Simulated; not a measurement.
The nuclear charge of neutral polonium is varied continuously with 84 electrons held in [Hg] 6p4. Method: Dirac Kohn-Sham, BLYP, spin-unpolarised, spherical densities, point nucleus; open shells fill j = l - 1/2 first; computed with a radial shooting solver on a logarithmic mesh with Libxc functionals. By the Hellmann-Feynman theorem dE/dZ = E(electron-nucleus)/Z, the electronic potential at the nucleus.

Z      E (hartree)  E(electron-nucleus)/Z (hartree)   HOMO  e(HOMO) (eV)  <r> HOMO (bohr)
83.75  -22081.1294                         -669.572  6p3/2        -2.808            3.162
84     -22248.9365                         -672.886  6p3/2        -4.622            3.005
84.25  -22417.5732                         -676.208  6p3/2        -6.578            2.878
84.5   -22587.0413                         -679.538  6p3/2        -8.661            2.770
84.75  -22757.3428                         -682.876  6p3/2       -10.859            2.677
85     -22928.4798                         -686.222  6p3/2       -13.164            2.594

The central difference of E at Z = 84 is -672.888 hartree, to compare with the third column; the second derivative is -13.3 hartree.

Cost: 6 timed runs behind this took 0.17 to 0.18 s of wall time each (median 0.18 s), on one thread (processor not recorded).
